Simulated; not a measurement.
Calculated with an electronic-structure code (gas phase, PBE0-D4/def2-TZVP geometries, no zero-point term in ΔE). CCSD(T)/CBS adds triple-zeta CCSD(T) − MP2 to the extrapolated MP2 energy (def2 sets, frozen cores). DFT in def2-TZVPP. One conformer a species, not always the lowest.

`[SiH3]B1OCO1` + `OC(F)(F)F` → `FC(F)(F)O[SiH3]` + `B1OCO1`  (cleavage of the Si–B bond)

`[SiH3]B1OCO1`:

Cartesian coordinates in Å:
```
Si -0.569 -1.478 -1.095
B 0.017 0.064 0.063
O -0.479 1.354 0.187
C 0.580 1.513 1.124
O 1.058 0.181 0.972
H 0.160 -1.434 -2.392
H -0.268 -2.771 -0.427
H -2.028 -1.396 -1.369
H 0.215 1.710 2.135
H 1.313 2.256 0.800
```

`OC(F)(F)F`:

Z-matrix (Å, degrees):
```
C
F 1 1.340
F 1 1.319 2 108.6
O 1 1.341 2 112.3 3 -120.0
F 1 1.340 2 106.5 3 116.8
H 4 0.964 1 109.1 2 -59.9
```

`FC(F)(F)O[SiH3]`:

Cartesian coordinates in Å:
```
F 1.136 0.452 -1.694
C -0.047 0.704 -1.122
F 0.122 1.787 -0.342
F -0.903 1.023 -2.083
O -0.498 -0.340 -0.436
Si -0.036 -0.799 1.111
H -0.656 0.107 2.103
H 1.440 -0.760 1.219
H -0.557 -2.174 1.243
```

`B1OCO1`:

Cartesian coordinates in Å:
```
B 0.312 -0.970 -0.310
O -0.940 -0.483 0.007
C -0.237 0.736 0.235
O 1.035 0.188 -0.102
H 0.660 -2.050 -0.656
H -0.287 1.054 1.279
H -0.544 1.526 -0.453
```

```
             level  ΔE (kJ/mol)
            PBE-D4        -79.2
           PBE0-D4        -85.8
     HF/def2-TZVPP       -120.5
CCSD(T)/def2-TZVPP        -98.4
```

Task: What does CCSD(T)/CBS give? (An estimate is asked.)

Result: Computed: -101.8 kJ/mol. The listed levels differ from it by 22.6, 16.0, -18.7, 3.4 kJ/mol.

Largest T1 diagnostic among the species: 0.015.

In def2-TZVPP, CCSD(T) changes the Hartree–Fock value by +22.0 kJ/mol (the triples alone add +2.9 kJ/mol) and MP2 changes it by +14.1 kJ/mol. From PBE to PBE0 (25 % exact exchange), in def2-TZVPP and without D4, ΔE moves by −6.7 kJ/mol.

CCSD(T)/CBS has its own doubt, a few kJ/mol and more with outer-core shells, so smaller differences from it don't rank the levels.

Wall-clock times of runs on species here (6 to 10 atoms): PBE-D4/def2-TZVPP single point (4 runs), 1.4 to 2.4 s each; PBE0-D4/def2-TZVPP single point (4 runs), 1.6 to 3.1 s each; PBE0-D4/def2-TZVP relaxation (4 runs), 13 to 48 s each; CCSD(T)/def2-TZVPP single point (4 runs), 7.5 s to 3.4 min each; PBE0-D4/def2-TZVP vibrational analysis (3 runs), 21 s to 2.3 min each. They ran on 2 to 4 threads of Arm Neoverse V1 or Arm Neoverse V2 (where recorded). Some hosts were shared with other jobs. The program was a development build.
